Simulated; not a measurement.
Species: Os3+. Configuration: [Kr] 4d10 4f14 5s1 5p6 5d5 6p1 (not the ground configuration). All-electron calculation, scalar-relativistic Kohn-Sham, PBEsol, spin-unpolarised, spherical densities, finite nucleus; Fermi nuclear charge, rms radius 5.4126 fm. Program: a radial shooting solver on a logarithmic mesh with Libxc functionals.

Normalised radial functions P(r) = r R(r), r in bohr:

```
   r/bohr * 5s, o 4f, + 5d (the largest magnitude, 1.3, reaches the edge; | marks zero, & curves that meet)
 0.001405                             & *
 0.002217                             &  *
 0.003498                             &  *
 0.005475                             &   *
 0.008639                             &   *
  0.01363                             &  *
  0.02133                             &
  0.03366                        *    o+
   0.0531                       *     |o +
  0.08312                             *  o +
   0.1311                             |     + o*
   0.2069                             + *               o
   0.3238                *    +       |                          o
   0.5109                        +    *                          o
   0.8061                             |         +      o      *
    1.262                             |     o           *+
    1.991                             |o  *        +
    3.141                             &   +
    4.916                             &
    7.756                             &
```

5s: eigenvalue -130.41 eV, 4 radial nodes at r = 0.0210, 0.0840, 0.218, 0.509 bohr, <r> = 0.994 bohr, 90 % of the charge inside 1.42 bohr. 4f: eigenvalue -92.624 eV, 0 radial nodes, <r> = 0.553 bohr, 90 % of the charge inside 0.900 bohr. 5d: eigenvalue -40.483 eV, 2 radial nodes at r = 0.203, 0.598 bohr, <r> = 1.53 bohr, 90 % of the charge inside 2.30 bohr.

The calculation behind this took 0.21 s (wall time) on one thread of Arm Neoverse N1. The host was shared with other jobs, which can slow a run.
